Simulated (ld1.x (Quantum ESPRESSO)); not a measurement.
**Fr (Z = 87): one change to a TM potential, before and after**

ld1.x (Quantum ESPRESSO) 7.5 input, shortened:

```
&input
   title='Fr', zed=87., rel=2, dft='WC', iswitch=3,
   config='[Rn] 6d0 7s0 7p1', rel_dist='average'
 /
 &inputp
   pseudotype=2, tm=.true., lloc=-1, rcloc=2.95,
   nlcc=.true.
 /
3
7S  1  0   0.00   0.00  3.45  3.45  0.0
7P  2  1   1.00   0.00  3.45  3.45  0.0
6D  3  2   0.00   0.00  4.20  4.20  0.0
 &test
   configts(1)='6d0 7s0 7p1'
 /
```

Open shells are filled in proportion to 2j + 1 (rel_dist='average').

All-electron outer shells of the reference configuration (Wu–Cohen, scalar-relativistic, ld1.x):

```csv
shell,level (eV),outermost node (bohr),outermost maximum (bohr)
6s,-30.08,0.88,1.58
6p,-13.74,1.01,1.93
7s,-2.82,2.11,4.36
7p,-1.25,2.77,7.36
6d,-0.96,1.28,3.48
```

Change: all radii but the core radius scaled by about 1.22 (s 4.22, p 4.22, d 5.14 bohr); local potential all-electron potential smoothed inside 3.62 bohr (lloc = -1).

Cutoffs: the cutoffs (Ry, on a coarse ladder) from which the occupation-weighted sum of valence levels, in a spherical-Bessel basis at the reference potential, stays within 10 and 1 mRy of its value at 400 Ry; they do not see the model core or the augmentation charge, which bear on the density cutoff. Errors are all-electron minus pseudo energies relative to the spin-unpolarised reference configuration.

Q: What does the change do?

A: The potential gets softer (40 Ry and 45 Ry → 6 Ry and 10 Ry); both files keep a bound ghost (p, s); of the 4 tests that both files solve, the error grows in 0 and shrinks in 4 by more than 15 % and 0.3 meV (median size 15.9 → 2.8 meV). A larger radius leaves more room for a smooth pseudo-wave, so fewer plane waves are needed. That the errors move this way runs against the usual rule that smaller radii transfer better.

| quantity | base | changed |
| --- | --- | --- |
| cutoff, loose | 40 Ry | 6 Ry |
| cutoff, tight | 45 Ry | 10 Ry |
| bound ghosts | p3/2, s, p1/2 | s, p3/2, p1/2 |
| error for 6d0 7s1 7p0, meV [ΔE -1.53 eV] | +9.1 | -2.1 |
| error for 6d0 7s0.5 7p0, meV [ΔE -0.05 eV] | +13 | +0.2 |
| error for 6d1 7s0 7p0, meV [ΔE 0.36 eV] | +26 | +7.0 |
| error for 6d0.5 7s0.5 7p0, meV [ΔE -0.57 eV] | +18 | +3.4 |

 A true bound ghost makes a file unfit for plane-wave use even where its test errors are small: the radial tests pick states by their node count and pass the ghost by.

Run times: two timed runs behind this needed 1.9 s of wall time each, on one thread (processor not recorded).
